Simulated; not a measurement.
Ta III, 71 electrons, occupied as [Kr] 4d10 4f14 5s2 5p4 5d3 6p2 (not the ground configuration). Calculated with a radial shooting solver on a logarithmic mesh with Libxc functionals: scalar-relativistic Kohn-Sham, PBE, spin-polarised, spherical densities, finite nucleus; open shells are filled with parallel spins first (spin-orbit coupling, left out, can overturn this in heavy ions); Fermi nuclear charge, rms radius 5.3507 fm.

Local quantities along the radius. ELF = 1/(1 + alpha^2) is the electron localisation function; alpha = (tau - tau_W)/tau_unif compares the Pauli kinetic energy density with that of the uniform gas (summed over spins); -r V(r) is the screened charge that the Kohn-Sham potential of spin up presents (atomic units). tau is taken from the large components.

r (bohr),ELF,alpha,-r V(r)
0.0006878,1.000,0.02246,72.76
0.0009321,0.999,0.02311,72.64
0.001263,0.999,0.02445,72.48
0.001712,0.999,0.02679,72.28
0.00232,0.999,0.03069,72.00
0.003145,0.999,0.03720,71.62
0.004262,0.998,0.04846,71.12
0.005776,0.995,0.06920,70.45
0.007828,0.988,0.1109,69.57
0.01061,0.960,0.2043,68.43
0.01438,0.843,0.4308,66.96
0.01949,0.537,0.9291,65.09
0.02641,0.332,1.419,62.74
0.03579,0.461,1.081,59.88
0.04851,0.706,0.6456,56.43
0.06574,0.702,0.6509,52.30
0.08981,0.405,1.212,47.34
0.1217,0.430,1.152,41.96
0.165,0.711,0.6373,36.17
0.2236,0.552,0.9012,30.09
0.303,0.275,1.623,23.94
0.4106,0.658,0.7209,18.18
0.5565,0.659,0.7192,13.07
0.7542,0.376,1.288,9.280
1.022,0.421,1.173,6.798
1.385,0.532,0.9374,5.137
1.877,0.284,1.589,3.983
2.544,0.275,1.623,3.333
3.448,0.508,0.9842,2.964
4.674,0.363,1.325,2.585
6.334,0.046,4.548,2.438
8.584,0.000,45.13,2.156

On this mesh the ELF has minima near r = 0.026, 0.10, 0.30, 0.88, 2.2 bohr, which separate the shells, and maxima near 0.056 (0.74), 0.16 (0.71), 0.48 (0.71), 1.4 (0.53), 3.4 (0.51).

Time and hardware: the run behind this took 0.39 s of wall time on one thread of Arm Neoverse N1. The host was shared, so the time is rough.
